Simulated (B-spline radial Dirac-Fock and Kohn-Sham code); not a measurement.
## Energy-loss ionisation edge N3 (4p3/2) of U

System: the U atom in the configuration 1s2 2s2 2p6 3s2 3p6 3d10 4s2 4p6 4d10 4f14 5s2 5p6 5d10 5f3 6s2 6p6 6d1 7s2. Model: the first Born approximation with generalised oscillator strengths from a Dirac-Hartree-Slater potential (longitudinal and transverse terms; continuum final states only, so no white lines or fine structure). Program: a radial B-spline solver. The edge is taken at 1043.0 eV (tabulated value).

Edge shape dσ/dE in barn per eV:

| E − edge (eV) | 100 kV, 5 mrad | 120 kV, 20 mrad | 300 kV, 20 mrad |
| --- | --- | --- | --- |
| 1 | 0.683 | 2.94 | 2.65 |
| 3 | 0.668 | 2.90 | 2.62 |
| 6 | 0.662 | 2.91 | 2.64 |
| 10 | 0.662 | 2.95 | 2.69 |
| 15 | 0.660 | 2.97 | 2.71 |
| 20 | 0.651 | 2.94 | 2.70 |
| 30 | 0.624 | 2.86 | 2.64 |
| 40 | 0.600 | 2.78 | 2.58 |
| 50 | 0.581 | 2.72 | 2.53 |
| 65 | 0.555 | 2.64 | 2.47 |
| 80 | 0.529 | 2.55 | 2.41 |
| 100 | 0.497 | 2.44 | 2.33 |
| 125 | 0.461 | 2.32 | 2.23 |
| 150 | 0.427 | 2.19 | 2.13 |
| 200 | 0.367 | 1.96 | 1.94 |
| 250 | 0.316 | 1.76 | 1.76 |
| 300 | 0.273 | 1.58 | 1.60 |

For the first setting the maximum lies 1 eV above the edge. The intensity 300 eV above the edge is 40 % of the maximum.

Values without a named source are computed, but for edge energies of neutral atoms, which are taken from tables.
